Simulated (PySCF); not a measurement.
PySCF input (M06-L/def2-TZVPD):

```python
from pyscf import gto, scf, dft

mol = gto.M(
    atom='''
    Si   -0.37602088    0.42388213    1.20625302
    Br    0.94016301   -0.93238406   -0.36411320
    Cl   -1.62596546    1.57053485   -0.24374003
    ''',
    basis='def2-tzvpd',
    charge=-1,
    spin=1,
    verbose=4,
)

mf = dft.UKS(mol, xc='m06l').density_fit(auxbasis='def2-universal-jkfit')
mf.grids.level = 4
mf.conv_tol = 1e-9
mf.max_cycle = 100
mf.max_memory = 1500
mf.kernel()
if not mf.converged:
    mf = mf.newton()
    mf.kernel(mf.make_rdm1())
for _ in range(2):
    mo, _, stable, _ = mf.stability(return_status=True)
    if stable:
        break
    mf.kernel(mf.make_rdm1(mo, mf.mo_occ))
mf.analyze()
```

End of the output:

```
Extra cycle  E= -3323.86818454751  delta_E= 1.55e-11  |g|= 7.71e-06  |ddm|= 1.53e-05
converged SCF energy = -3323.86818454751  <S^2> = 0.75701776  2S+1 = 2.0070055
uhf_internal: lowest eigs of H = [0.21248138 0.23335481 0.23538895]
<class 'pyscf.df.df_jk.DFUKS'> wavefunction is stable in the internal stability analysis
**** SCF Summaries ****
Total Energy =                       -3323.868184547505734
Nuclear Repulsion Energy =             249.750687865414903
One-electron Energy =                -5131.849840192450756
Two-electron Energy =                 1558.230967779529919
Two-electron Coulomb Energy =         1698.866592021160159
DFT Exchange-Correlation Energy =     -140.635624241630211
HOMO-LUMO gap [eV] =                     1.325264230243581
**** MO energy ****
                             alpha | beta                alpha | beta
MO #1   energy= -481.912252255449  | -481.912171083588  occ= 1 | 1
MO #2   energy= -100.976168407876  | -100.975785364317  occ= 1 | 1
MO #3   energy= -65.6681146224824  | -65.6644767261119  occ= 1 | 1
MO #4   energy= -62.1699528476768  | -62.1698881504996  occ= 1 | 1
MO #5   energy= -55.8751193196788  | -55.8751127492209  occ= 1 | 1
MO #6   energy= -55.8735534027918  | -55.8733801336977  occ= 1 | 1
MO #7   energy= -55.873431917482   | -55.8732771300012  occ= 1 | 1
MO #8   energy= -9.20613199763072  | -9.20586014444525  occ= 1 | 1
MO #9   energy= -8.49381645409929  | -8.49373426234073  occ= 1 | 1
MO #10  energy= -6.91097625044785  | -6.9107911599391   occ= 1 | 1
MO #11  energy= -6.90715281559226  | -6.90656771064079  occ= 1 | 1
MO #12  energy= -6.9068262888589   | -6.90606927865888  occ= 1 | 1
MO #13  energy= -6.26290171735384  | -6.26288213293226  occ= 1 | 1
MO #14  energy= -6.25743106416037  | -6.25725838794222  occ= 1 | 1
MO #15  energy= -6.25731094085463  | -6.25721445891911  occ= 1 | 1
MO #16  energy= -5.07619460119927  | -5.07392718303936  occ= 1 | 1
MO #17  energy= -3.38818331427417  | -3.38602538332634  occ= 1 | 1
MO #18  energy= -3.38566538732077  | -3.38362942387851  occ= 1 | 1
MO #19  energy= -3.38498328737426  | -3.37760012109924  occ= 1 | 1
MO #20  energy= -2.33459375462328  | -2.33457474293328  occ= 1 | 1
MO #21  energy= -2.33339186318051  | -2.33331408590749  occ= 1 | 1
MO #22  energy= -2.33331624632298  | -2.33321752397807  occ= 1 | 1
MO #23  energy= -2.32929064175906  | -2.32910201457709  occ= 1 | 1
MO #24  energy= -2.32928363758051  | -2.32909433466787  occ= 1 | 1
MO #25  energy= -0.588887301465338 | -0.586381256127787 occ= 1 | 1
MO #26  energy= -0.527102510807318 | -0.52507315537617  occ= 1 | 1
MO #27  energy= -0.260820877448197 | -0.24271855504853  occ= 1 | 1
MO #28  energy= -0.153839325784762 | -0.149956141101971 occ= 1 | 1
MO #29  energy= -0.126009935258456 | -0.122796447666895 occ= 1 | 1
MO #30  energy= -0.124943756303354 | -0.118188626916176 occ= 1 | 1
MO #31  energy= -0.0921748621773805 | -0.0860608395596459 occ= 1 | 1
MO #32  energy= -0.0837556465814612 | -0.0830849047035145 occ= 1 | 1
MO #33  energy= -0.0629949774714066 | -0.0492668664728058 occ= 1 | 1
MO #34  energy= 0.0405578623732268 | 0.0892604249427897 occ= 1 | 0
MO #35  energy= 0.120974555713184  | 0.121702926979591  occ= 0 | 0
MO #36  energy= 0.129346094518079  | 0.12912845727647   occ= 0 | 0
MO #37  energy= 0.138166199091709  | 0.14354675428492   occ= 0 | 0
MO #38  energy= 0.153740123535799  | 0.156150157681168  occ= 0 | 0
MO #39  energy= 0.160622095316334  | 0.15819679228459   occ= 0 | 0
MO #40  energy= 0.162616132527985  | 0.164802071629709  occ= 0 | 0
MO #41  energy= 0.179492025922054  | 0.179168243837953  occ= 0 | 0
MO #42  energy= 0.182371240827004  | 0.180714906618246  occ= 0 | 0
MO #43  energy= 0.198747429193116  | 0.187330442642594  occ= 0 | 0
MO #44  energy= 0.244677337754755  | 0.244731362589451  occ= 0 | 0
MO #45  energy= 0.244998250862428  | 0.245863013834654  occ= 0 | 0
MO #46  energy= 0.268470864137319  | 0.264589583043143  occ= 0 | 0
MO #47  energy= 0.274810373416059  | 0.27026830159685   occ= 0 | 0
MO #48  energy= 0.282531011307772  | 0.281690956747873  occ= 0 | 0
MO #49  energy= 0.30237944756951   | 0.298834261207656  occ= 0 | 0
MO #50  energy= 0.311764624822808  | 0.307731509946377  occ= 0 | 0
MO #51  energy= 0.313310438683062  | 0.312081752502962  occ= 0 | 0
MO #52  energy= 0.331500336858169  | 0.332094678722893  occ= 0 | 0
MO #53  energy= 0.341727535854882  | 0.338456295828241  occ= 0 | 0
MO #54  energy= 0.343000967895752  | 0.343627263239928  occ= 0 | 0
MO #55  energy= 0.355757248142188  | 0.352465998923744  occ= 0 | 0
MO #56  energy= 0.366758045474427  | 0.367392769215678  occ= 0 | 0
MO #57  energy= 0.383846799212161  | 0.384617137499594  occ= 0 | 0
MO #58  energy= 0.385779882505573  | 0.385531887415289  occ= 0 | 0
MO #59  energy= 0.394777933654736  | 0.392020321814826  occ= 0 | 0
MO #60  energy= 0.395589985068206  | 0.395112558282201  occ= 0 | 0
MO #61  energy= 0.416685606567246  | 0.422056561325626  occ= 0 | 0
MO #62  energy= 0.476532424567324  | 0.487357328453191  occ= 0 | 0
MO #63  energy= 0.483681152864539  | 0.492999243607568  occ= 0 | 0
MO #64  energy= 0.489714760380309  | 0.502876628156956  occ= 0 | 0
MO #65  energy= 0.530222848966955  | 0.535716742894396  occ= 0 | 0
MO #66  energy= 0.531040628321183  | 0.546892775022599  occ= 0 | 0
MO #67  energy= 0.552197825739243  | 0.556968410951022  occ= 0 | 0
MO #68  energy= 0.565001349317437  | 0.559599173748069  occ= 0 | 0
MO #69  energy= 0.572687801816953  | 0.571432218815933  occ= 0 | 0
MO #70  energy= 0.604576629468084  | 0.6029216867979    occ= 0 | 0
MO #71  energy= 0.614396139746668  | 0.617593482813341  occ= 0 | 0
MO #72  energy= 0.64138194654336   | 0.643853977410702  occ= 0 | 0
MO #73  energy= 0.645797612688596  | 0.651856617228888  occ= 0 | 0
MO #74  energy= 0.679796067622583  | 0.680423890137656  occ= 0 | 0
MO #75  energy= 0.67982964050127   | 0.680961574357084  occ= 0 | 0
MO #76  energy= 0.688129268583479  | 0.690658143085194  occ= 0 | 0
MO #77  energy= 0.695695320494208  | 0.697497823396749  occ= 0 | 0
MO #78  energy= 0.720592379479932  | 0.722152937206765  occ= 0 | 0
MO #79  energy= 0.778303229853443  | 0.776732352367458  occ= 0 | 0
MO #80  energy= 0.784944914189076  | 0.786034704900462  occ= 0 | 0
MO #81  energy= 0.786412525332164  | 0.788052054478492  occ= 0 | 0
MO #82  energy= 0.798356081549905  | 0.803511197973335  occ= 0 | 0
MO #83  energy= 0.809769403040825  | 0.814769087084545  occ= 0 | 0
MO #84  energy= 0.835697115436183  | 0.837716935111968  occ= 0 | 0
MO #85  energy= 0.921288072580467  | 0.920611981875002  occ= 0 | 0
MO #86  energy= 1.16419025931071   | 1.17831721410179   occ= 0 | 0
MO #87  energy= 1.20589461055552   | 1.22957460353429   occ= 0 | 0
MO #88  energy= 1.20905574627432   | 1.23832375260967   occ= 0 | 0
MO #89  energy= 1.21694845478089   | 1.24118146881846   occ= 0 | 0
MO #90  energy= 1.23247104930705   | 1.24206702783935   occ= 0 | 0
MO #91  energy= 1.23293853473578   | 1.25289874080908   occ= 0 | 0
MO #92  energy= 1.2375992645505    | 1.25495980177097   occ= 0 | 0
MO #93  energy= 1.27910507920902   | 1.29349389471231   occ= 0 | 0
MO #94  energy= 1.3080026796707    | 1.32702552698675   occ= 0 | 0
MO #95  energy= 1.31801880462223   | 1.33667171312355   occ= 0 | 0
MO #96  energy= 1.39620881547002   | 1.41561088579148   occ= 0 | 0
MO #97  energy= 1.39875451624227   | 1.43863568779655   occ= 0 | 0
MO #98  energy= 1.45161823087124   | 1.46230520108621   occ= 0 | 0
MO #99  energy= 1.46593323562127   | 1.48875230298039   occ= 0 | 0
MO #100 energy= 1.51725835863173   | 1.53164073967528   occ= 0 | 0
MO #101 energy= 1.61243614765587   | 1.61447169669202   occ= 0 | 0
MO #102 energy= 1.70299739542972   | 1.70433179148829   occ= 0 | 0
MO #103 energy= 1.70535185067334   | 1.70692660645011   occ= 0 | 0
MO #104 energy= 1.72306574788185   | 1.72440806237885   occ= 0 | 0
[...]
```
